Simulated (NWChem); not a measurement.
# AlNH₆O; SMILES of its parts N.[OH][AlH2]

```xyz
9

Al    -0.7077     0.2663     0.0000
H     -1.5209     0.1684     1.3927
H     -1.5209     0.1684    -1.3927
O      0.8045     1.1803     0.0000
H      0.8350     2.1484     0.0000
N      0.4213    -1.4616     0.0000
H      0.3264    -2.0559    -0.8340
H      0.3264    -2.0559     0.8340
H      1.3684    -1.0465     0.0000
```
Atoms are numbered in this order, from 1.

Computed with NWChem. The geometry was optimised at PBE-D3(BJ)/def2-SVP.

For level TPSS/pcseg-2:

* **highest occupied level (eV)**: -5.89
* **orbital gap (eV)**: 5.03
* **dipole (D)**: 3.89

Task: How do the values read with level TPSS/def2-SVP instead?

Result: 
* **highest occupied level (eV)**: -5.61
* **orbital gap (eV)**: 5.53
* **dipole (D)**: 4.08
